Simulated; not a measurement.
Reactions of BrF₂In, SMILES `[F][In]([F])[Br]`.

Program: an electronic-structure code. Geometries: PBE0-D4/def2-TZVP. ΔE: electronic, gas phase. CCSD(T)/CBS adds triple-zeta CCSD(T) − MP2 to the extrapolated MP2 energy (def2 sets, frozen cores). This one scheme is used for every species, atoms too. DFT in def2-TZVPP. B3LYP here is the variant with VWN-RPA as its local correlation; programs differ in this. Open shells (•) are unrestricted, without spin–orbit coupling. Spin–orbit coupling would lower the free atoms: a little for F; clearly for Br; strongly for In. Elements past krypton have def2 core potentials. For Br, Ge, In, Mg outer-core shells are correlated without core-valence functions, so the limit isn't a true one: a few kJ/mol of doubt a bond, and 10 to 20 or more in all where bonds break to atoms. Scalar relativity is left out up to krypton. Each species was taken in one conformer, which may not be the lowest.

| reaction | ωB97M-V (eV) | MP2/CBS(def2) (eV) | B3LYP-D4 (eV) | CCSD/CBS(def2) (eV) | CCSD(T)/CBS(def2) (eV) |
| --- | --- | --- | --- | --- | --- |
| `[F][In]([F])[Br]` + `C[SiH2][SiH2]Br` → `[F][In]([Br])[Br]` + `C[SiH2][SiH2]F` | -1.11 | -1.12 | -1.14 | -1.16 | -1.12 |
| `[F][In]([F])[Br]` + `[NH2][Ge]([NH2])([NH2])[NH2]` → `[NH2][In]([F])[Br]` + `[NH2][Ge]([NH2])([NH2])[F]` | -0.39 | -0.40 | -0.39 | -0.39 | -0.39 |
| `[F][In]([F])[Br]` + `[SiH3][O][Mg][Cl]` → `[F][In]([F])[O][SiH3]` + `[Cl][Mg][Br]` | 0.43 | 0.46 | 0.47 | 0.46 | 0.45 |
| `[F][In]([F])[Br]` + HBr → `[F][In]([Br])[Br]` + H–F | -0.83 | -0.97 | -0.83 | -0.91 | -0.90 |
| `[F][In]([F])[Br]` + H₂O → `[OH][In]([F])[Br]` + H–F | 0.26 | 0.16 | 0.26 | 0.22 | 0.20 |
| `[F][In]([F])[Br]` + `N[SiH]1[SiH2]CS1` → `[NH2][In]([F])[Br]` + `F[SiH]1[SiH2]CS1` | -0.46 | -0.51 | -0.44 | -0.50 | -0.50 |
| `[F][In]([F])[Br]` + `[OH][In]([Cl])[Cl]` → `[OH][In]([F])[Br]` + `[F][In]([Cl])[Cl]` | 0.00 | 0.00 | -0.01 | 0.00 | 0.00 |
| `[F][In]([F])[Br]` + `CO[SiH](O)O[SiH3]` → `[OH][In]([F])[F]` + `CO[SiH](Br)O[SiH3]` | 1.22 | 1.12 | 1.21 | 1.22 | 1.17 |
| `[F][In]([F])[Br]` + `CO[SiH2]B(O)F` → `C[O][In]([F])[F]` + `OB(F)[SiH2]Br` | 1.13 | 1.05 | 1.13 | 1.12 | 1.07 |
| `[F][In]([F])[Br]` → Br• + 2 F• + In• | 11.45 | 12.52 | 11.13 | 11.46 | 11.81 |

Largest T1 diagnostic: 0.018, for `[OH][In]([F])[F]`.

Wall-clock times of runs on species here (2 to 14 atoms): PBE0-D4/def2-TZVPP single point (24 runs), 0.15 to 11 s each on 2 to 4 threads, plus one NVIDIA H100 GPU for 3 of the runs; B97M-V/def2-TZVPP single point (18 runs), 0.45 to 18 s each on 2 to 4 threads, plus one NVIDIA H100 GPU for one of the runs; PBE0-D4/def2-TZVP relaxation (24 runs), 0.76 s to 2.2 min each on 2 to 4 threads, plus one NVIDIA H100 GPU for 3 of the runs; PBE0-D4/def2-TZVP vibrational analysis (18 runs), 0.8 s to 2.9 min each on 2 to 4 threads, plus one NVIDIA H100 GPU for one of the runs. They ran on various AMD EPYC, Arm Neoverse and Intel Xeon processors (where recorded). Some hosts and some GPUs were shared with other jobs. The program was a development build.
